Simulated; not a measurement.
The numbers below are computed, except where a source is named.
All-electron atom: No II in [Rn] 5f14 7s1 (the NIST ground configuration). Level of theory: scalar-relativistic Kohn-Sham, PBE, spin-polarised, spherical densities, point nucleus; open shells are filled with parallel spins first (spin-orbit coupling, left out, can overturn this in heavy ions) (a radial shooting solver on a logarithmic mesh with Libxc functionals).

Radial electron density D(r) = 4 pi r^2 rho(r):

| r (bohr) | D(r) (e/bohr) | spin D(r) |
|---|---|---|
| 0.001757 | 71.82 | 0.00151 |
| 0.002062 | 83.32 | 0.00170 |
| 0.002419 | 95.59 | 0.00189 |
| 0.002816 | 107.6 | 0.00204 |
| 0.003305 | 120.1 | 0.00215 |
| 0.003879 | 131.8 | 0.00219 |
| 0.004552 | 141.8 | 0.00212 |
| 0.005341 | 149.1 | 0.00193 |
| 0.006268 | 152.9 | 0.00159 |
| 0.007356 | 152.9 | 0.00113 |
| 0.008563 | 149.4 | 0.000604 |
| 0.01005 | 143.1 | 0.0000601 |
| 0.01179 | 136.3 | -0.000335 |
| 0.01384 | 132.1 | -0.000409 |
| 0.01624 | 133.6 | -0.00000924 |
| 0.01906 | 143.1 | 0.000906 |
| 0.02236 | 160.4 | 0.00217 |
| 0.02604 | 180.7 | 0.00330 |
| 0.03055 | 199.2 | 0.00383 |
| 0.03585 | 207.2 | 0.00324 |
| 0.04208 | 200.7 | 0.00164 |
| 0.04938 | 183.5 | 0.0000441 |
| 0.05794 | 167.4 | -0.0000302 |
| 0.068 | 165.2 | 0.00214 |
| 0.07916 | 179.0 | 0.00491 |
| 0.0929 | 198.2 | 0.00523 |
| 0.109 | 201.8 | 0.000742 |
| 0.1279 | 180.2 | -0.00560 |
| 0.1501 | 148.1 | -0.00704 |
| 0.1762 | 132.1 | -0.00147 |
| 0.2067 | 140.9 | 0.00323 |
| 0.2407 | 152.8 | -0.000228 |
| 0.2824 | 142.9 | -0.00489 |
| 0.3315 | 108.3 | 0.00464 |
| 0.389 | 73.13 | 0.0226 |
| 0.4565 | 56.84 | 0.0195 |
| 0.5357 | 55.59 | -0.0128 |
| 0.6286 | 54.29 | -0.0346 |
| 0.7318 | 46.81 | -0.0119 |
| 0.8588 | 35.90 | 0.0338 |
| 1.008 | 26.51 | 0.0445 |
| 1.183 | 19.54 | 0.00762 |
| 1.388 | 13.91 | -0.0216 |
| 1.629 | 9.084 | 0.0225 |
| 1.911 | 5.307 | 0.148 |
| 2.225 | 2.908 | 0.290 |
| 2.611 | 1.483 | 0.391 |
| 3.064 | 0.7870 | 0.402 |
| 3.596 | 0.4432 | 0.330 |
| 4.22 | 0.2429 | 0.215 |
| 4.952 | 0.1167 | 0.111 |
| 5.811 | 0.04559 | 0.0446 |
| 6.765 | 0.01445 | 0.0143 |
| 7.939 | 0.003089 | 0.00307 |
| 9.316 | 0.0004449 | 0.000444 |

D(r) has 5 maxima, at r = 0.00679, 0.0361, 0.103, 0.247, 0.562 bohr, and minima at 0.0145, 0.0643, 0.179, 0.502 bohr, inside which lie 1.81, 10.72, 30.33, 63.51 electrons.

Cost: the run behind this took 0.74 s of wall time on one thread (processor not recorded).
